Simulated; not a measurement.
Relaxations of different proposals for one formula. [BFH]+. Multiplicity 1 throughout.

Atoms are numbered as in this geometry, which each start damages in one way:

```xyz
3

B     -0.0080     0.0000    -0.0001
F      1.1891     0.0263     0.0132
H     -1.1811    -0.0263    -0.0132
```
Charge +1, spin multiplicity 1.

Calculation: frozen-core CCSD(T)/def2-TZVP, restricted.

```json
[
 {"": "A", "start": "positions of B1 and F2 exchanged", "first stationary point": "minimum", "final structure": "lost B–H; formed F–H (bonds: 1 B–F, 1 F–H)", "point group": "Cs", "ΔE (kcal/mol)": "78.7"},
 {"": "B", "start": "bond B1-F2 stretched by 0.5 A", "first stationary point": "minimum", "final structure": "same bonds", "point group": "C∞v", "ΔE (kcal/mol)": "0.0"},
 {"": "C", "start": "every atom displaced at random, sigma 0.10 A", "first stationary point": "minimum", "final structure": "same bonds", "point group": "C∞v", "ΔE (kcal/mol)": "0.0"},
 {"": "D", "start": "every atom displaced at random, sigma 0.30 A", "first stationary point": "minimum", "final structure": "same bonds", "point group": "C∞v", "ΔE (kcal/mol)": "0.0"},
 {"": "E", "start": "bond B1-H3 stretched by 0.5 A", "first stationary point": "minimum", "final structure": "same bonds", "point group": "C∞v", "ΔE (kcal/mol)": "0.0"},
 {"": "F", "start": "all coordinates scaled by 1.25", "first stationary point": "minimum", "final structure": "same bonds", "point group": "C∞v", "ΔE (kcal/mol)": "0.0"},
 {"": "G", "start": "all coordinates scaled by 0.88", "first stationary point": "minimum", "final structure": "same bonds", "point group": "C∞v", "ΔE (kcal/mol)": "0.0"},
 {"": "H", "start": "every atom displaced at random, sigma 0.40 A", "first stationary point": "minimum", "final structure": "same bonds", "point group": "C∞v", "ΔE (kcal/mol)": "0.0"}
]
```

ΔE is the electronic energy of the final structure above the lowest one found. Bonds are judged by distance (1.2 times the sum of covalent radii, 1.32 for bridging hydrogen, 1.5 where pieces are held stiffly; atoms across a flat four-ring of two O, N, S or halogen bridges, and doubly bridged s-block atoms, are not joined). These are local relaxations, not a global search.
A: The log notes that the restricted HF determinant, a minimum among restricted ones, is lowered by spin polarisation, as is common in HF with low-lying triplets, stretched bonds or diradicals.
